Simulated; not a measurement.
**Molecular dynamics of Cl3F2HW**

input.yaml

```yaml
crystal:
  periodic: [false, false, false]
  atoms:
    - { symbol: W, position_ang: [0.0, 0.0, -0.155016] }
    - { symbol: H, position_ang: [0.0, 0.0, 1.576122] }
    - { symbol: F, position_ang: [1.859239, 0.0, -0.056477] }
    - { symbol: Cl, position_ang: [0.0, 2.251565, 0.272711] }
    - { symbol: F, position_ang: [-1.859239, 0.0, -0.056477] }
    - { symbol: Cl, position_ang: [0.0, -2.251565, 0.272711] }
    - { symbol: Cl, position_ang: [0.0, 0.0, -2.523573] }
basis:
  gaussian: { orbitals: def2-SVP }
hamiltonian:
  xc: pbe
md:
  timestep: 0.5
  n_steps: 500
  ensemble: nvt_langevin
  temperature: 1000.0
  initial_velocities: maxwell_boltzmann
  seed: 966407
  friction: 0.001
```

Command:

```bash
$ dft run input.yaml --threads 4 --pin off --max-ram 5120MiB --backend cpu --events-out ev --progress --plain --runs-dir out
```

It starts from a relaxed structure.

Output, in part (step lines, the closing report, with atoms numbered from 0):

```
md step     0: t =     0.00 fs  T =   857.1 K  F+E_penalty+E_count = -44813.91994994 eV  E_kin = 0.775560 eV  (33 SCF iters)
md step     1: t =     0.50 fs  T =   840.2 K  F+E_penalty+E_count = -44813.91877318 eV  E_kin = 0.760192 eV  (35 SCF iters)
md step     2: t =     1.00 fs  T =   831.6 K  F+E_penalty+E_count = -44813.91521152 eV  E_kin = 0.752463 eV  (34 SCF iters)
md step     3: t =     1.50 fs  T =   829.4 K  F+E_penalty+E_count = -44813.90918480 eV  E_kin = 0.750442 eV  (35 SCF iters)
md step     4: t =     2.00 fs  T =   814.7 K  F+E_penalty+E_count = -44813.90086514 eV  E_kin = 0.737164 eV  (35 SCF iters)
md step     5: t =     2.50 fs  T =   806.5 K  F+E_penalty+E_count = -44813.89061484 eV  E_kin = 0.729770 eV  (35 SCF iters)
md step     6: t =     3.00 fs  T =   801.9 K  F+E_penalty+E_count = -44813.87859225 eV  E_kin = 0.725546 eV  (35 SCF iters)
md step     7: t =     3.50 fs  T =   775.7 K  F+E_penalty+E_count = -44813.86509141 eV  E_kin = 0.701913 eV  (35 SCF iters)
[... lines left out ...]
md step   497: t =   248.50 fs  T =   805.0 K  F+E_penalty+E_count = -44813.56535999 eV  E_kin = 0.728361 eV  (35 SCF iters)
md step   498: t =   249.00 fs  T =   809.5 K  F+E_penalty+E_count = -44813.56245410 eV  E_kin = 0.732466 eV  (35 SCF iters)
md step   499: t =   249.50 fs  T =   809.1 K  F+E_penalty+E_count = -44813.56033483 eV  E_kin = 0.732046 eV  (35 SCF iters)
md step   500: t =   250.00 fs  T =   837.7 K  F+E_penalty+E_count = -44813.55872250 eV  E_kin = 0.757982 eV  (33 SCF iters)
Total energy: -44813.55878972 eV, -1646.8679098009 hartree
Atom 0 at    -0.008644    -0.100872     0.086735 Å, force     0.670927    -0.077876     0.075668 eV/Å
Atom 1 at     0.536651     0.733189     1.481015 Å, force    -0.167684    -0.030170    -0.108184 eV/Å
Atom 2 at     1.724663     0.103322    -0.406375 Å, force     1.693362     0.622413    -0.249395 eV/Å
Atom 3 at    -0.450087     2.185776    -0.334434 Å, force     0.048009    -1.187874     0.087730 eV/Å
Atom 4 at    -1.766163    -0.511501    -0.073504 Å, force    -1.759312    -0.018329     0.103318 eV/Å
Atom 5 at     0.268912    -1.640409     1.831818 Å, force    -0.222529     0.268125    -0.683954 eV/Å
Atom 6 at     0.248504    -1.705440    -1.790483 Å, force    -0.262772     0.423711     0.774817 eV/Å
Dipole moment:    -0.087067     0.225643     0.248154 e Å
```

The steps, from the saved trajectory:

| time (fs) | T (K) | potential energy less start (eV) |
| --- | --- | --- |
| 0 | 857 | 0.000 |
| 8 | 682 | 0.187 |
| 16 | 546 | 0.301 |
| 24 | 553 | 0.299 |
| 32 | 444 | 0.364 |
| 40 | 717 | 0.169 |
| 48 | 704 | 0.211 |
| 56 | 626 | 0.341 |
| 64 | 758 | 0.295 |
| 72 | 586 | 0.482 |
| 80 | 770 | 0.300 |
| 88 | 668 | 0.424 |
| 96 | 817 | 0.324 |
| 104 | 823 | 0.303 |
| 112 | 569 | 0.571 |
| 120 | 696 | 0.461 |
| 128 | 538 | 0.585 |
| 136 | 783 | 0.426 |
| 144 | 1037 | 0.225 |
| 152 | 759 | 0.453 |
| 160 | 836 | 0.389 |
| 168 | 876 | 0.432 |
| 176 | 807 | 0.554 |
| 184 | 982 | 0.380 |
| 192 | 1108 | 0.293 |
| 200 | 1046 | 0.326 |
| 208 | 984 | 0.360 |
| 216 | 903 | 0.398 |
| 224 | 715 | 0.453 |
| 232 | 887 | 0.315 |
| 240 | 1039 | 0.245 |
| 248 | 814 | 0.351 |

The run went to its last step. The mean temperature of the second half is 11 % below the set value. A run of 0.25 ps of so small a system gives no equilibrium averages.

The same pairs are bonded in the first frame and the last. Pairs count as bonded within 1.25 times the sum of covalent radii (0.12 Å more for H–H).

Last frame:

```xyz
7
Properties=species:S:1:pos:R:3
W -0.009 -0.101 0.087
H 0.537 0.733 1.481
F 1.725 0.103 -0.406
Cl -0.450 2.186 -0.334
F -1.766 -0.511 -0.073
Cl 0.269 -1.640 1.832
Cl 0.248 -1.705 -1.790
```

Time of the run: 12 min on 4 threads of Arm Neoverse V2, on a shared host, peak memory 0.19 GiB.
